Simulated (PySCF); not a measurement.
HS (SMILES [SH-]), charge -1, singlet, geometry from GFN2-xTB (in this run its highest filled SCF level lies above zero, so its values depend strongly on the basis, on diffuse functions most of all); B3LYP/3-21G (PySCF).

This input is right and runs as meant.

PySCF was given this input:
```python
from pyscf import gto, scf, dft

mol = gto.M(
    atom='''
S    -0.000000   -0.000000   -0.078636
H     0.000000    0.000000    1.258176
''',
    basis='3-21g',
    charge=-1,
    spin=0,
    verbose=4,
)

mf = dft.RKS(mol)
mf.xc = 'b3lyp'
mf.kernel()
mf.analyze()
```

It converges to -396.84349 Eh.

Edit:
```diff
 mf.xc = 'b3lyp'
+mf.max_cycles = 200
+mf.conv_tol = 1e-2
 mf.kernel()
```

Task: Predict the outcome of the edited job.

Result: mf.max_cycles is no attribute (max_cycle is), and conv_tol is loose. The program accepts it and gives the same energy as the correct input, -396.84349 Eh, so here the slip does no harm.

Edit:
```diff
 mf = dft.RKS(mol)
-mf.xc = 'b3lyp'
+mf.xc_code = 'b3lyp'
 mf.kernel()
```

Task: Predict the outcome of the edited job.

Result: The functional was set on a name that is no attribute, so the default LDA ran. The run ends without an error, but with the wrong result: -395.43819 Eh against -396.84349 Eh for the correct input (881.8 kcal/mol). Signs: functional in use LDA,VWN in place of b3lyp.

Edit:
```diff
     spin=0,
+    max_memory=4,
 )
```

Task: What happens when this is run?

Result: max_memory was typed in GB, but PySCF reads MB. The program accepts it and gives the same energy as the correct input, -396.84349 Eh, so here the slip does no harm.

Edit:
```diff
     atom='''
-S    -0.000000   -0.000000   -0.078636
-H     0.000000    0.000000    1.258176
+S    -0.00000000   -0.00000000   -0.07863597
+H     0.00000000    0.00000000
 ''',
```

Task: Predict the outcome of the edited job.

Result: The z coordinate of atom 2 was lost. The program stops before any SCF cycle: `ValueError: Coordinates error in H     0.00000000    0.00000000`.
